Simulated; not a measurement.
Reactions of `C[SiH]([AlH2])Cl`.

Calculated with an electronic-structure code (gas phase, PBE0-D4/def2-TZVP geometries, no zero-point term in ΔE). CBS: MP2 limit from def2 TZ/QZ plus the TZ coupled-cluster correction, frozen cores. This one scheme is used for every species, atoms too. Functionals use def2-TZVPP. Open shells (•) are unrestricted, without spin–orbit coupling. Spin–orbit coupling would lower the free atoms: a little for Al, C, Cl, Si. Elements past krypton have def2 core potentials. For Sb, Se outer-core shells are correlated without core-valence functions, so the limit isn't a true one: a few kJ/mol of doubt a bond, and 10 to 20 or more in all where bonds break to atoms. Scalar relativity is left out up to krypton. Each species was taken in one conformer, which may not be the lowest. Close contacts that the SMILES don't draw, and that count in the energies: Al···F 2.08 Å in `C=C(F)[SiH2][O][AlH2]`.

```
                                                                              reaction  CCSD/CBS(def2) (kJ/mol)  ωB97X-V (kJ/mol)  CCSD(T)/CBS(def2) (kJ/mol)
          `C[SiH]([AlH2])Cl` + `C=C(F)[SiH2]O` → `C=C(F)[SiH2][O][AlH2]` + `C[SiH2]Cl`                     -195              -190                        -194
`C[SiH]([AlH2])Cl` + `[BH2][AlH][O][SiH3]` → `[BH2][AlH][O][SiH2]C` + `[AlH2][SiH2]Cl`                       -4                -4                          -3
                                          `C[SiH]([AlH2])Cl` → `[CH3][Al]([SiH3])[Cl]`                      -90               -87                         -90
                 `C[SiH]([AlH2])Cl` + `FB(Cl)[SeH]` → `C[Se]B(F)Cl` + `[AlH2][SiH2]Cl`                       43                43                          42
                                      `C[SiH]([AlH2])Cl` → Al• + C• + Cl• + 6 H• + Si•                     3089              3137                        3122
                                  `C[SiH]([AlH2])Cl` + HCl → `C[SiH](Cl)Cl` + `[AlH3]`                     -108              -109                        -107
                       `C[SiH]([AlH2])Cl` + `C[SiH3]` → `C[SiH2][SiH]([AlH2])Cl` + CH₄                       -9               -10                         -11
                           `C[SiH]([AlH2])Cl` + stibine → `C[SiH]([AlH2])[SbH2]` + HCl                       41                48                          32
                                    `C[SiH]([AlH2])Cl` + CH₄ → `C[SiH](C)[AlH2]` + HCl                      112               112                         111
                               `C[SiH]([AlH2])Cl` + `CCl` → `C[SiH](Cl)CCl` + `[AlH3]`                       -5                -6                          -5
```

Largest T1 diagnostic: 0.018, for Al•.

Wall-clock times of runs on species here (2 to 13 atoms): PBE0-D4/def2-TZVPP single point (21 runs), 0.2 to 9.5 s each on 2 to 4 threads; wB97X-V/def2-TZVPP single point (21 runs), 0.6 to 23 s each on 2 to 4 threads; PBE0-D4/def2-TZVP relaxation (21 runs), 0.65 s to 2.9 min each on 2 to 4 threads; CCSD(T)/def2-TZVPP single point (21 runs), 0.25 s to 22 min each on 2 to 4 threads, plus one NVIDIA H100 GPU for one of the runs; PBE0-D4/def2-TZVP vibrational analysis (16 runs), 1.5 s to 4 min each on 2 to 4 threads. They ran on various AMD EPYC, Arm Neoverse and Intel Xeon processors (where recorded). Some hosts and some GPUs were shared with other jobs. The program was a development build.
